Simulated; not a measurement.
## Abstraction of F: SnH2F2 + NO → SnH2F + NOF

Species: SnH2F2 `[F][SnH2][F]`, singlet; NO (nitric oxide), doublet; SnH2F `[F][SnH2]`, doublet; NOF (nitrosyl fluoride) `O=NF`, singlet. A radical takes F: the energy is the difference in strength between the Sn–F bond broken and the N–F bond made.

Shapes, held fixed at every level: PBE0-D4/def2-TZVP. Programs: an electronic-structure code. The zero-point and thermal change to 298 K, harmonic and unscaled (PBE0-D4/def2-TZVP), is -2.7 kJ/mol.

```csv
level,kind,ΔH(298 K) (kJ/mol),less CCSD(T)/def2-TZVPP,core time (sum over the molecules)
HF/def2-SVP,Hartree–Fock,+322.5,+77.2,–
PBE-D4/def2-TZVPP,GGA,+179.3,-66.0,8.3 s
B3LYP-D4/def2-TZVPP,global hybrid,+223.2,-22.1,11 s
r2SCAN0-D4/def2-TZVPP,global hybrid,+238.0,-7.3,16 s
B2PLYP/def2-TZVPP,double hybrid,+235.1,-10.2,15 s
CCSD/def2-SVP,coupled cluster or CI,+265.2,+19.9,–
CCSD(T)/def2-TZVPP,coupled cluster or CI,+245.3,0.0,55 s
```

The highest level, CCSD(T)/def2-TZVPP, gives ΔH(298 K) = +245.3 kJ/mol; the levels span +179.3 to +322.5. The column of differences is taken from that level and isn't an error. No measured value is set beside it here. Open shells run unrestricted unless RO is named. For atoms past krypton def2 sets carry core potentials with scalar relativity. Correlated rows may include outer-core shells of Sn, which these sets cover unevenly. Core time is wall time times threads, on shared x86 and Arm servers, and rough.

Timing: 28 timed runs behind this (inputs of 2 to 5 atoms) needed 0.5 to 19 s of wall time each (median 1.6 s), on 2 threads of AMD EPYC 7R13 (where recorded). For example: PBE-D4/def2-TZVPP single point (4 runs), 0.56 to 1.8 s each; PBE0-D4/def2-TZVP vibrational analysis (4 runs), 3.5 to 19 s each. The times give a sense of scale, and aren't a controlled comparison. Some hosts were shared, and the program was a development build.
